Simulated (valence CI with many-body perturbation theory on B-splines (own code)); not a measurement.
## At LIII: input, log and results

Calculated by valence CI with perturbative core correlation (CI+MBPT): five valence electrons over a frozen Dirac-Fock core [Ar] 3d10, radial functions for each j: 7 s, 7 p, 5 d, 1 f, with the one-electron correlation potential Σ1 (screened to all orders), the two-electron term Σ2, the three-electron term Σ3, Breit, model QED; selected single and double excitations, second order for the rest, scaled by the run's own slope (own B-spline code, finite nucleus).

Command, and the settings that its task file holds:

```sh
python run_cv.py task.json out
```

```
atom At  Z=85  mass_number=210  rms_radius_fm=5.5391
core [Ar] 3d10
valence 4s2 4p3
avg = 1
basis = S
breit = 1
cap = 6000
capref = 1200
cscale = 1
de = 0.0
dress = 0
eps = 2e-08
extrap = 1
h = 0.27
hh = 1
l2 = 3
lcore = 6
maxit = 60
n2 = 5
natural = 1
nlev = 20
nno = [4, 4, 3, 0, 0]
nroot = 26
nsp = [3, 3, 2, 1, 0]
pt2 = 1
qed = 1
rpa = 1
s1 = 1
s2 = 1
s3 = 1
screen = 1
tol = 2e-05
whole = 1
```

It took 22 s on 1 thread of Arm Neoverse V2, with other jobs on the host.

Log. The first blocks belong to the next ion, which gives the ionisation energy. Fields: 2J, parity (1 odd), roots, reference size, generating configurations, candidates as configurations/state functions, variational space P, stored matrix elements, Davidson steps; e2 is the range of second-order energies in hartree. The first line gives the box (bohr), its intervals, the orbitals and the steps of their self-consistent field. Window is the range of levels sought, series limit the energy at which the first omitted orbital would enter, core excitation an estimate of the first excitation out of the core, left out the lowest levels not solved, and shifts from estimates the range by which levels moved from their first estimate, all in cm⁻¹.

```
rmax 2.2 intervals 55 orbitals 33 references ['4s2 4p3', '4s 4p4', '4s2 4p2 4d', '4s2 4p2 4f', '4p5'] scf 4 t 1.0
2J=0 par=0 roots 2 ref 22 generators 5 cand 2212/3351 P 453/600 nnz 0 it 0
2J=0 par=0 roots 2 ref 22 generators 9 cand 2834/4660 P 1157/1658 nnz 0 it 5
   second order: generators 21 cand 4261/7084 e2 -0.00001 -0.00001
reference levels 480, estimated 59, window 3534648 1/cm; series limit 11468238, core excitation 18353859
2J=3 par=1 roots 4 ref 39 generators 12 cand 5971/44269 P 368/1200 nnz 0 it 0
2J=3 par=1 roots 4 ref 39 generators 23 cand 9514/92154 P 1403/6000 nnz 3.8e+06 it 6
   second order: generators 43 cand 11362/118732 e2 -0.00126 -0.00025
2J=3 par=0 roots 7 ref 72 generators 10 cand 6403/52921 P 341/1196 nnz 0 it 0
2J=3 par=0 roots 7 ref 72 generators 31 cand 10754/100304 P 1365/6000 nnz 3.6e+06 it 10
   second order: generators 51 cand 12768/142264 e2 -0.00190 -0.00095
2J=5 par=1 roots 3 ref 39 generators 8 cand 5836/45090 P 321/1197 nnz 0 it 0
2J=5 par=1 roots 3 ref 39 generators 23 cand 9841/107335 P 1270/5998 nnz 3.7e+06 it 6
   second order: generators 43 cand 12267/167454 e2 -0.00138 -0.00052
2J=1 par=1 roots 2 ref 24 generators 7 cand 5086/22750 P 406/1200 nnz 0 it 0
2J=1 par=1 roots 2 ref 24 generators 19 cand 9269/53682 P 1596/5994 nnz 3.7e+06 it 5
   second order: generators 30 cand 10403/63896 e2 -0.00021 -0.00010
2J=5 par=0 roots 7 ref 80 generators 9 cand 5689/54263 P 316/1200 nnz 0 it 0
2J=5 par=0 roots 7 ref 80 generators 31 cand 11015/124269 P 1354/5989 nnz 3.7e+06 it 9
   second order: generators 53 cand 13344/185817 e2 -0.00195 -0.00107
2J=1 par=0 roots 5 ref 43 generators 11 cand 6223/31581 P 437/1197 nnz 0 it 0
2J=1 par=0 roots 5 ref 43 generators 28 cand 10149/58714 P 1759/5986 nnz 3.3e+06 it 6
   second order: generators 46 cand 12027/80724 e2 -0.00088 -0.00032
2J=7 par=0 roots 4 ref 65 generators 8 cand 5546/56744 P 318/1196 nnz 0 it 0
2J=7 par=0 roots 4 ref 65 generators 26 cand 10581/121471 P 1218/5992 nnz 4e+06 it 7
   second order: generators 40 cand 11069/149430 e2 -0.00100 -0.00086
2J=9 par=0 roots 2 ref 43 generators 4 cand 3521/30535 P 357/1200 nnz 0 it 0
2J=9 par=0 roots 2 ref 43 generators 17 cand 7979/79171 P 1217/5999 nnz 5.1e+06 it 6
   second order: generators 32 cand 9385/107334 e2 -0.00018 -0.00018
2J=7 par=1 roots 1 ref 31 generators 4 cand 4020/29994 P 313/1192 nnz 0 it 0
2J=7 par=1 roots 1 ref 31 generators 11 cand 7432/82876 P 1218/5997 nnz 4.1e+06 it 6
   second order: generators 20 cand 8792/116328 e2 -0.00016 -0.00016
left out: unestimated 5113815, estimated 4187793, shifts from estimates -140 to 1072
operators 1.3
```

The Davidson iterations converged.

No measured spectrum was set against this ion. As an estimate, large intervals hold to a few tenths of a per cent, small ones and those within an open d or f shell to about a per cent. Among the levels kept, up to 410 cm⁻¹ of a level comes from second order outside the variational space, and about a tenth of that is noise between levels of different J, which matters for small intervals.

```yaml
Valence_energy: -623.8323 hartree
Ionisation_energy: "3044.4 eV (NIST: 3042 ± 4 eV (theoretical))"
Reference_configurations_for_the_orbitals: 4s2 4p3, 4s 4p4, 4s2 4p2 4d, 4s2 4p2 4f, 4p5
Radial_orbitals: 33
Box_radius: 2.162 bohr
Largest_variational_space: 6000
Lowest_levels: (4s^2 4p1/2^2 4p3/2) J=3/2 0.00, (4s^2 4p1/2 4p3/2^2) J=3/2 193.43, (4s^2 4p1/2^2 4d3/2) J=3/2 194.07, (4s^2 4p1/2 4p3/2^2) J=5/2 200.10, (4s^2 4p1/2 4p3/2^2) J=1/2 208.57, (4s^2 4p1/2^2 4d5/2) J=5/2 244.57, (4s 4p1/2^2 4p3/2^2) J=5/2 321.81, (4s 4p1/2^2 4p3/2^2) J=1/2 340.27, (4s 4p1/2^2 4p3/2^2) J=3/2 342.25, (4s^2 4p1/2 4p3/2 4d3/2) J=5/2 [a] 386.32, (4s^2 4p1/2 4p3/2 4d3/2) J=3/2 [a] 387.15, (4s^2 4p1/2 4p3/2 4d3/2) J=1/2 [a] 387.26, (4s^2 4p1/2 4p3/2 4d3/2) J=7/2 393.28, (4s^2 4p3/2^3) J=3/2 403.21 eV
```

Levels are named by their leading jj configuration (3d3/2^4 stands for four electrons in 3d with j = 3/2), which in mixed levels can hold well under half, so a name can repeat and another be missing. Letters in brackets count levels of one name in rising energy.
